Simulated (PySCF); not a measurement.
## Static response to an electric field

cis-Sn(SMe2)2F4, C4H12F4S2Sn.
Cartesian coordinates in Å at the PBE0-D3(BJ)/def2-SVP level; atoms count from 1:
```xyz
23
C4H12F4S2Sn angstrom
Sn    -0.6190    0.0247   -0.6054
S     -0.6423   -0.0671    2.0547
C     -1.7929   -1.4479    2.2252
C     -1.7298    1.3500    2.3186
H     -2.6556   -1.2699    1.5695
H     -2.0888   -1.5538    3.2774
H     -1.2541   -2.3368    1.8749
H     -2.5979    1.2561    1.6528
H     -2.0231    1.3985    3.3757
H     -1.1505    2.2349    2.0281
F     -0.4625    0.0961   -2.5479
S      2.0419   -0.0189   -0.6654
C      2.2670    1.4241   -1.7272
C      2.2196   -1.3739   -1.8455
H      1.5910    1.3363   -2.5881
H      3.3189    1.4962   -2.0339
H      1.9700    2.2920   -1.1261
H      1.5507   -1.1892   -2.6965
H      3.2696   -1.4577   -2.1557
H      1.8893   -2.2783   -1.3201
F     -2.5595    0.0559   -0.4191
F     -0.3034    1.9340   -0.2607
F     -0.3814   -1.9159   -0.4071
```

Level: wB97X-D/def2-SVPD (PySCF), static field, nuclei fixed, core orbitals frozen in the response. The polarisability tensor in these axes (au):

```
x   130.60   0.74 -21.44
y     0.74 125.52   0.26
z   -21.44   0.26 131.19
```

Q: Give the principal values, the mean and the anisotropy Δα = √{½[(α1 − α2)² + (α2 − α3)² + (α1 − α3)²]}.

A: Principal values 109.42, 125.54 and 152.35 au; mean 129.10 au = 19.13 Å³ = 21.29 × 10⁻⁴⁰ C²·m²/J; Δα = 37.56 au (29 % of the mean).

Q: What is the dipole moment, and where does it point?

A: (3.58, -0.17, 3.54) D, 5.04 D in size, pointing from the negative to the positive side. Measured along this direction, the outermost atoms are F11 and F21 at the negative end and S2, S12, H9 and H16 at the positive end.

Q: Orientational against electronic polarisability at 250 K (dilute gas, rigid molecules)?

A: In Gaussian units μ²/3kT = 245.07 Å³ against 19.13 Å³, a ratio of 12.81; the Debye molar polarisation (4π/3)N_A(α + μ²/3kT) is 666.5 cm³/mol, leaving out the vibrational part.

Q: In TDDFT the mean static polarisability is Σ f/ω² over all singlet excitations (ω in hartree). How much of it do the 10 lowest give? Their energies (eV) and oscillator strengths: 5.75, 0.3096; 6.17, 0.0961; 6.67, 0.0000; 6.88, 0.0030; 7.24, 0.0000; 7.30, 0.0544; 7.35, 0.0031; 7.41, 0.0178; 7.43, 0.0068; 7.62, 0.0194.

A: They add up to 10.22 au, 7.9 % of the 129.10 au; the largest single term is 6.93 au, from the state at 5.75 eV. Terms in order: 6.93, 1.87, 0.00, 0.05, 0.00, 0.76, 0.04, 0.24, 0.09, 0.25 au. Higher excitations give the rest. The strengths listed sum to 0.510.

Q: Rayleigh depolarisation ratio (linearly polarised light, static tensor)?

A: ρ = 3Δα²/(45ᾱ² + 4Δα²) = 4231.9/(750035 + 5642.5) = 0.0056.

Q: Find the Langevin capture rate constant for NH4+ (18.034 u) meeting this molecule (319.934 u), k = 2.342 × 10⁻⁹ cm³/s × √(α in Å³ / reduced mass in u).

A: The reduced mass is 17.07 u, so k = 2.48 × 10⁻⁹ cm³/s. The formula leaves out the permanent dipole, which adds to the capture rate.

Isolated species at its PBE0-D3(BJ)/def2-SVP geometry, gas phase. Atoms past krypton carry effective core potentials; spin–orbit coupling is left out.

Timing: the TDDFT wB97X-D/def2-SVPD run behind this (23 atoms in its input) took 1.9 min of wall time on 2 threads of Intel Xeon 6975P-C, with a peak memory of 2.7 GiB. The host was shared with other jobs, which can slow a run.
